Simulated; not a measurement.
Results of a calculation; reference values are marked as such.
Coulomb parameter of the 5f shell of the mendelevium ion Md+ in the model configuration [Rn] 5f12 7s1 7p1, as a second difference U = [E(n + 0.5) + E(n - 0.5) - 2 E(n)] / (0.5)^2 with all orbitals relaxed. "Bare": the charge of the atom changes with n. "Screened": the 7p shell takes up the change at fixed total charge, which measures U(5f,5f) + U(7p,7p) - 2 U(5f,7p). Level of theory: scalar-relativistic Kohn-Sham, BLYP, spin-unpolarised, spherical densities, finite nucleus; Fermi nuclear charge, rms radius 5.89 fm (estimated from 0.836 A^(1/3) + 0.57 fm) (a radial shooting solver on a logarithmic mesh with Libxc functionals).

| case | configuration | E - E(n) (eV) |
|---|---|---|
| start | [Rn] 5f12 7s1 7p1 | 0.000 |
| bare +0.5 | [Rn] 5f12.5 7s1 7p1 | -8.314 |
| bare -0.5 | [Rn] 5f11.5 7s1 7p1 | 11.823 |
| screened +0.5 | [Rn] 5f12.5 7s1 7p0.5 | -5.863 |
| screened -0.5 | [Rn] 5f11.5 7s1 7p1.5 | 7.540 |

U(bare) = 14.035 eV, U(screened by 7p) = 6.709 eV, against the Slater integral F0(5f,5f) = 23.873 eV with frozen orbitals.

Cost: 5 timed runs behind this needed 0.18 to 0.19 s of wall time each (median 0.18 s), on one thread (processor not recorded).
